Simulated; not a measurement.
Born–Oppenheimer molecular dynamics of CH9AlFNSi (14 atoms, charge 0, multiplicity 1). It starts from a rough guess of a transition structure, not a stationary point.

Theory: UKS PBE0-D4/STO-3G.

| Quantity | Value |
| --- | --- |
| ensemble | NVE (velocity Verlet) |
| time step | 0.5 fs |
| steps asked | 150 |
| starting velocities drawn for | 1000 K |
| seed | 989738 |

Frames 0.5 fs apart, positions in Å, forces in eV/Å.

Velocities at 55 fs (Å/ps):

```
Al -3.69 1.20 -5.75
Si 13.86 -10.61 18.37
C -1.78 10.69 -2.91
F -11.42 3.04 4.08
H 6.45 3.28 21.27
N -9.28 5.66 -16.36
H 21.89 -54.70 7.88
H 38.77 -38.87 -28.93
H 17.37 70.91 -5.39
H 6.75 -5.69 -74.07
H -14.94 20.65 -16.44
H 0.23 -1.76 -37.90
H -55.61 -28.85 3.55
H 56.79 35.19 -42.65
```

```xyz
14
Properties=species:S:1:pos:R:3:forces:R:3 time_fs=55 energy_less_start_eV=-1.607 T=2033
Al -0.562 -0.232 -0.163 -0.76 -1.72 0.19
Si 1.032 -1.038 1.417 0.60 1.94 -0.18
C -0.256 -0.128 -2.046 3.45 2.70 -0.21
F -2.060 -0.867 0.198 0.46 0.33 -0.08
H -0.598 1.855 1.025 -1.13 0.32 -1.35
N -1.031 1.645 0.052 2.06 -1.58 4.34
H 1.064 -0.441 2.754 -0.35 0.33 -0.43
H 1.283 -2.350 1.843 -0.55 -1.55 -0.16
H 2.387 -0.747 0.980 -0.09 0.28 -0.13
H -0.874 -0.870 -2.484 -0.50 -0.92 -1.35
H -0.438 0.903 -2.529 -0.32 -1.92 0.89
H 0.860 -0.282 -2.294 -2.10 -0.42 0.16
H -0.772 2.395 -0.524 2.45 2.55 -2.72
H -2.002 1.869 0.084 -3.23 -0.35 1.05
14
Properties=species:S:1:pos:R:3:forces:R:3 time_fs=55.5 energy_less_start_eV=-1.341 T=1868
Al -0.564 -0.231 -0.166 -0.82 -1.83 0.35
Si 1.039 -1.044 1.427 0.78 1.72 -0.67
C -0.257 -0.122 -2.047 2.93 2.04 -0.96
F -2.066 -0.866 0.200 0.59 0.37 -0.12
H -0.596 1.857 1.034 -1.39 0.25 -2.02
N -1.035 1.647 0.044 3.46 -2.83 5.64
H 1.075 -0.468 2.757 -0.37 0.45 -0.11
H 1.302 -2.372 1.828 -0.52 -1.24 -0.27
H 2.395 -0.711 0.977 -0.38 0.13 0.00
H -0.871 -0.874 -2.522 -0.06 -0.27 -0.81
H -0.446 0.911 -2.536 -0.22 -2.01 0.98
H 0.857 -0.283 -2.313 -2.11 -0.29 0.29
H -0.797 2.383 -0.526 3.21 3.66 -3.62
H -1.978 1.886 0.064 -5.09 -0.16 1.31
14
Properties=species:S:1:pos:R:3:forces:R:3 time_fs=56 energy_less_start_eV=-1.168 T=1760
Al -0.566 -0.231 -0.169 -0.88 -1.93 0.50
Si 1.046 -1.049 1.436 0.96 1.44 -1.16
C -0.257 -0.116 -2.049 2.31 1.25 -1.66
F -2.071 -0.864 0.202 0.72 0.41 -0.16
H -0.597 1.860 1.038 -1.52 0.24 -2.42
N -1.039 1.649 0.037 4.30 -3.26 6.13
H 1.084 -0.494 2.760 -0.39 0.56 0.23
H 1.319 -2.396 1.813 -0.51 -0.84 -0.38
H 2.403 -0.675 0.974 -0.65 -0.04 0.13
H -0.868 -0.879 -2.563 0.36 0.37 -0.20
H -0.454 0.914 -2.541 -0.14 -1.95 1.02
H 0.850 -0.285 -2.331 -1.97 -0.16 0.39
H -0.814 2.381 -0.536 3.58 3.97 -3.89
H -1.965 1.903 0.047 -6.15 -0.05 1.48
14
Properties=species:S:1:pos:R:3:forces:R:3 time_fs=56.5 energy_less_start_eV=-1.181 T=1766
Al -0.568 -0.231 -0.172 -0.93 -2.03 0.63
Si 1.053 -1.054 1.445 1.11 1.14 -1.64
C -0.256 -0.110 -2.051 1.64 0.42 -2.25
F -2.077 -0.863 0.204 0.83 0.45 -0.19
H -0.602 1.863 1.037 -1.52 0.28 -2.54
N -1.042 1.651 0.031 4.24 -2.61 5.67
H 1.093 -0.519 2.764 -0.40 0.66 0.55
H 1.336 -2.422 1.797 -0.52 -0.41 -0.48
H 2.409 -0.639 0.972 -0.88 -0.22 0.26
H -0.865 -0.882 -2.604 0.69 0.93 0.40
H -0.463 0.912 -2.543 -0.08 -1.76 0.98
H 0.838 -0.288 -2.348 -1.68 -0.05 0.45
H -0.823 2.388 -0.555 3.51 3.34 -3.38
H -1.968 1.919 0.034 -6.00 -0.14 1.54
14
Properties=species:S:1:pos:R:3:forces:R:3 time_fs=57 energy_less_start_eV=-1.333 T=1858
Al -0.570 -0.231 -0.174 -0.96 -2.13 0.74
Si 1.060 -1.058 1.454 1.21 0.85 -2.09
C -0.255 -0.104 -2.054 0.96 -0.39 -2.68
F -2.082 -0.861 0.206 0.93 0.48 -0.23
H -0.611 1.867 1.029 -1.40 0.37 -2.39
N -1.045 1.652 0.027 3.31 -1.13 4.46
H 1.101 -0.542 2.769 -0.41 0.72 0.84
H 1.351 -2.450 1.779 -0.52 0.04 -0.55
H 2.413 -0.604 0.970 -1.07 -0.39 0.37
H -0.860 -0.884 -2.644 0.91 1.36 0.95
H -0.472 0.907 -2.543 -0.05 -1.44 0.89
H 0.821 -0.290 -2.364 -1.26 0.04 0.48
H -0.823 2.402 -0.583 3.08 2.05 -2.28
H -1.984 1.936 0.024 -4.74 -0.43 1.50
14
Properties=species:S:1:pos:R:3:forces:R:3 time_fs=57.5 energy_less_start_eV=-1.488 T=1954
Al -0.572 -0.231 -0.177 -0.97 -2.22 0.83
Si 1.068 -1.063 1.462 1.26 0.60 -2.47
C -0.254 -0.097 -2.057 0.30 -1.17 -2.91
F -2.087 -0.859 0.208 1.02 0.51 -0.26
H -0.623 1.872 1.016 -1.17 0.51 -1.99
N -1.047 1.653 0.023 1.86 0.63 2.83
H 1.107 -0.563 2.776 -0.41 0.75 1.06
H 1.364 -2.477 1.761 -0.53 0.46 -0.60
H 2.414 -0.569 0.969 -1.20 -0.55 0.47
H -0.853 -0.882 -2.682 1.01 1.64 1.42
H -0.481 0.898 -2.541 -0.04 -0.99 0.73
H 0.802 -0.293 -2.379 -0.71 0.11 0.46
H -0.816 2.422 -0.616 2.45 0.56 -0.95
H -2.012 1.951 0.018 -2.87 -0.83 1.38
14
Properties=species:S:1:pos:R:3:forces:R:3 time_fs=58 energy_less_start_eV=-1.535 T=1984
Al -0.575 -0.231 -0.179 -0.97 -2.30 0.90
Si 1.075 -1.068 1.471 1.25 0.41 -2.78
C -0.253 -0.091 -2.060 -0.32 -1.90 -2.93
F -2.092 -0.857 0.210 1.10 0.53 -0.29
H -0.638 1.878 0.997 -0.84 0.68 -1.35
N -1.048 1.654 0.019 0.28 2.18 1.08
H 1.113 -0.582 2.786 -0.41 0.74 1.19
H 1.377 -2.503 1.741 -0.53 0.85 -0.61
H 2.413 -0.536 0.969 -1.27 -0.69 0.55
H -0.843 -0.876 -2.716 1.00 1.79 1.79
H -0.490 0.886 -2.537 -0.06 -0.43 0.52
H 0.781 -0.295 -2.393 -0.07 0.16 0.40
H -0.803 2.443 -0.651 1.76 -0.79 0.31
H -2.047 1.964 0.015 -0.93 -1.22 1.21
14
Properties=species:S:1:pos:R:3:forces:R:3 time_fs=58.5 energy_less_start_eV=-1.443 T=1926
Al -0.577 -0.232 -0.182 -0.96 -2.35 0.96
Si 1.083 -1.073 1.479 1.18 0.29 -2.98
C -0.252 -0.086 -2.064 -0.89 -2.56 -2.76
F -2.098 -0.856 0.212 1.17 0.56 -0.32
H -0.655 1.885 0.976 -0.42 0.90 -0.51
N -1.050 1.656 0.016 -1.16 3.28 -0.61
H 1.118 -0.600 2.798 -0.40 0.69 1.22
H 1.388 -2.527 1.719 -0.52 1.18 -0.60
H 2.409 -0.504 0.970 -1.29 -0.82 0.62
H -0.831 -0.867 -2.747 0.90 1.80 2.06
H -0.499 0.874 -2.532 -0.11 0.21 0.27
H 0.760 -0.297 -2.406 0.64 0.18 0.30
H -0.786 2.463 -0.686 1.11 -1.83 1.34
H -2.084 1.975 0.015 0.75 -1.52 1.00
14
Properties=species:S:1:pos:R:3:forces:R:3 time_fs=59 energy_less_start_eV=-1.247 T=1803
Al -0.579 -0.233 -0.184 -0.93 -2.39 1.01
Si 1.090 -1.077 1.487 1.05 0.24 -3.08
C -0.251 -0.080 -2.069 -1.36 -3.12 -2.44
F -2.102 -0.854 0.214 1.23 0.58 -0.34
H -0.673 1.895 0.953 0.04 1.13 0.47
N -1.051 1.658 0.012 -2.33 3.90 -2.16
H 1.122 -0.616 2.813 -0.40 0.60 1.15
H 1.398 -2.548 1.696 -0.50 1.44 -0.56
H 2.401 -0.475 0.973 -1.25 -0.92 0.66
H -0.816 -0.852 -2.772 0.72 1.69 2.22
H -0.509 0.862 -2.526 -0.18 0.88 0.01
H 0.741 -0.298 -2.418 1.33 0.20 0.19
H -0.766 2.478 -0.717 0.54 -2.53 2.10
H -2.120 1.982 0.018 2.04 -1.70 0.78
14
Properties=species:S:1:pos:R:3:forces:R:3 time_fs=59.5 energy_less_start_eV=-1.018 T=1658
Al -0.582 -0.234 -0.187 -0.89 -2.40 1.05
Si 1.098 -1.082 1.495 0.85 0.27 -3.07
C -0.251 -0.076 -2.074 -1.66 -3.52 -2.02
F -2.107 -0.852 0.215 1.27 0.59 -0.37
H -0.691 1.907 0.932 0.49 1.36 1.44
N -1.053 1.661 0.008 -3.19 4.11 -3.45
H 1.125 -0.630 2.832 -0.39 0.48 0.97
H 1.407 -2.566 1.672 -0.47 1.64 -0.51
H 2.390 -0.448 0.978 -1.16 -1.00 0.68
H -0.800 -0.834 -2.792 0.45 1.46 2.25
H -0.519 0.852 -2.521 -0.24 1.50 -0.23
H 0.724 -0.299 -2.429 1.94 0.24 0.09
H -0.745 2.486 -0.744 0.05 -2.96 2.61
H -2.150 1.984 0.022 2.94 -1.77 0.55
14
Properties=species:S:1:pos:R:3:forces:R:3 time_fs=60 energy_less_start_eV=-0.831 T=1540
Al -0.585 -0.235 -0.189 -0.84 -2.38 1.09
Si 1.106 -1.087 1.502 0.59 0.35 -2.97
C -0.250 -0.072 -2.080 -1.76 -3.71 -1.58
F -2.112 -0.849 0.217 1.31 0.61 -0.39
H -0.707 1.923 0.914 0.85 1.53 2.22
N -1.056 1.664 0.004 -3.70 4.05 -4.32
H 1.127 -0.644 2.852 -0.38 0.34 0.72
H 1.415 -2.579 1.646 -0.43 1.77 -0.44
H 2.377 -0.422 0.984 -1.02 -1.04 0.68
H -0.783 -0.812 -2.806 0.12 1.11 2.15
H -0.529 0.846 -2.515 -0.28 1.99 -0.41
H 0.713 -0.300 -2.441 2.38 0.30 0.04
H -0.723 2.488 -0.764 -0.35 -3.16 2.90
H -2.174 1.983 0.028 3.51 -1.76 0.31
14
Properties=species:S:1:pos:R:3:forces:R:3 time_fs=60.5 energy_less_start_eV=-0.748 T=1488
Al -0.587 -0.236 -0.191 -0.78 -2.36 1.14
Si 1.113 -1.091 1.509 0.27 0.47 -2.81
C -0.250 -0.069 -2.086 -1.62 -3.59 -1.17
F -2.116 -0.847 0.219 1.34 0.62 -0.41
H -0.722 1.942 0.901 1.05 1.59 2.60
N -1.059 1.668 -0.001 -3.84 3.83 -4.62
H 1.128 -0.656 2.874 -0.36 0.19 0.42
H 1.421 -2.589 1.619 -0.37 1.83 -0.35
H 2.361 -0.400 0.992 -0.83 -1.05 0.66
H -0.766 -0.788 -2.816 -0.28 0.65 1.91
H -0.540 0.844 -2.511 -0.25 2.26 -0.49
H 0.707 -0.299 -2.452 2.58 0.40 0.05
H -0.703 2.482 -0.777 -0.69 -3.17 2.99
H -2.189 1.977 0.034 3.79 -1.66 0.08
```

Of the whole run (75 fs, mean temperature of the second half 1593 K): The conserved energy stayed within 0.96 meV per atom of its start (net change 0.18 meV per atom), so the integration is sound. The kinetic energy rose, since the run started high on the potential surface and went downhill. A run of 0.075 ps of so small a system gives no equilibrium averages. The orbitals were unrestricted but ended closed-shell. Limits of this set-up: minimal basis.

Time of the run: 6.8 min on 1 thread of Intel(R) Xeon(R) 6975P-C (Granite Rapids), on a shared host, peak memory 0.18 GiB.
